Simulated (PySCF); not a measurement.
Geometries of 4 isomers of C8H5F3, from PBE0-D3(BJ)/def2-SVP geometry optimisation, gas phase (PySCF). One conformer each, no zero-point energy, no frequencies.

Question: Which isomer lies lowest at this level?
A.
```xyz
16
angstrom
F      3.299   -0.833   -0.709
C      2.527    0.155   -0.247
F      2.111    0.872   -1.288
F      3.296    0.941    0.513
C      1.376   -0.399    0.558
C      0.088   -0.754   -0.098
C     -1.016   -1.232   -0.774
C     -2.162   -0.442   -0.572
C     -2.156    0.706    0.236
C     -1.002    1.154    0.904
C      0.095    0.350    0.674
H      1.752   -0.993    1.406
H     -1.033   -2.121   -1.407
H     -3.097   -0.728   -1.062
H     -3.086    1.270    0.346
H     -1.009    2.050    1.529
```
B.
```xyz
16
angstrom
C     -2.963   -0.642    0.246
C     -1.701   -0.220    0.042
C     -1.289    0.983   -0.695
C      0.060    1.056   -0.669
C      0.580   -0.102    0.087
C      1.961   -0.413    0.360
F      2.183   -1.527    1.064
C      3.048    0.290    0.002
F      3.012    1.401   -0.692
F      4.268   -0.062    0.305
C     -0.474   -0.860    0.509
H     -3.171   -1.554    0.812
H     -3.817   -0.085   -0.147
H     -1.974    1.684   -1.171
H      0.679    1.828   -1.122
H     -0.421   -1.781    1.087
```
C.
```xyz
16
angstrom
C     -3.677    0.258    1.579
C     -2.793    0.674    0.675
C     -2.182   -0.213   -0.379
C     -0.728   -0.224   -0.335
C      0.489   -0.211   -0.281
C      1.856   -0.202   -0.230
C      3.071   -0.190   -0.188
C      4.533   -0.173   -0.133
F      4.992   -1.056    0.754
F      5.065   -0.476   -1.318
F      4.987    1.030    0.220
H     -4.012   -0.783    1.619
H     -4.101    0.946    2.314
H     -2.468    1.720    0.664
H     -2.492    0.132   -1.383
H     -2.558   -1.244   -0.275
```
D.
```xyz
16
angstrom
F      4.060   -0.227   -0.482
C      2.813    0.159   -0.532
F      2.669    1.262   -1.226
C      1.809   -0.506    0.056
F      2.171   -1.610    0.722
C      0.381   -0.192    0.073
C     -0.463   -1.040    0.807
C     -1.834   -0.805    0.859
C     -2.386    0.280    0.181
C     -1.554    1.128   -0.549
C     -0.183    0.901   -0.608
H     -0.034   -1.891    1.337
H     -2.474   -1.479    1.433
H     -3.462    0.464    0.220
H     -1.977    1.981   -1.085
H      0.445    1.576   -1.188
```

Answer: D. That is `FC(F)=C(F)c1ccccc1` ((trifluorovinyl)benzene), 21.7 kcal/mol below the next.

```json
{"SMILES": "FC(F)=C(F)c1ccccc1", "atoms numbered as above": "[F:1][C:2]([F:3])=[C:4]([F:5])[c:6]1[cH:7][cH:8][cH:9][cH:10][cH:11]1", "E (Eh)": "-606.27121", "relative (kcal/mol)": "0.0", "relative (kJ/mol)": "0.0", "dipole (D)": "1.60"}
{"SMILES": "FC(F)(F)C1c2ccccc21", "atoms numbered as above": "[F:1][C:2]([F:3])([F:4])[CH:5]1[c:6]2[cH:7][cH:8][cH:9][cH:10][c:11]21", "E (Eh)": "-606.23668", "relative (kcal/mol)": "21.7", "relative (kJ/mol)": "90.7", "dipole (D)": "2.61"}
{"SMILES": "C=C1C=CC(C(F)=C(F)F)=C1", "atoms numbered as above": "[CH2:1]=[C:2]1[CH:3]=[CH:4][C:5]([C:6]([F:7])=[C:8]([F:9])[F:10])=[CH:11]1", "E (Eh)": "-606.21751", "relative (kcal/mol)": "33.7", "relative (kJ/mol)": "141.0", "dipole (D)": "2.02"}
{"SMILES": "C=CCC#CC#CC(F)(F)F", "atoms numbered as above": "[CH2:1]=[CH:2][CH2:3][C:4]#[C:5][C:6]#[C:7][C:8]([F:9])([F:10])[F:11]", "E (Eh)": "-606.14845", "relative (kcal/mol)": "77.0", "relative (kJ/mol)": "322.3", "dipole (D)": "4.20"}
```

As drawn, the lowest has an aromatic ring, which the highest lacks; the highest has a C≡C bond, which the lowest lacks.

Run times: 4 timed runs behind this (PBE0-D3(BJ)/def2-SVP geometry optimisation; inputs of 16 atoms) needed 1.8 to 7 min of wall time each, on 1 to 2 threads of various Arm Neoverse and Intel Xeon processors. The hosts were shared with other jobs, which can slow a run.
